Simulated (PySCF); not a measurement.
Z-matrix (Å, degrees):
```
C
H 1 1.0947
H 1 1.0948 2 106.65
Si 1 1.8857 2 108.02 3 115.79
H 4 1.4860 1 110.91 2 61.05
H 4 1.4860 5 110.12 1 -123.10
Si 1 1.8857 2 107.97 3 -115.83
H 7 1.4860 1 110.87 2 -60.33
H 7 1.4860 8 110.12 1 123.12
```
Charge 0, spin multiplicity 3.

Problem. Predict the total energy, highest occupied spin orbital and dipole moment from B3LYP-D3(BJ)/def2-TZVP in PySCF.

Solution. 
```
Item                                 Result
-----------------------------  ------------
total energy                   -620.6890 Ha
highest occupied spin orbital      -5.10 eV
dipole moment                        0.85 D
```
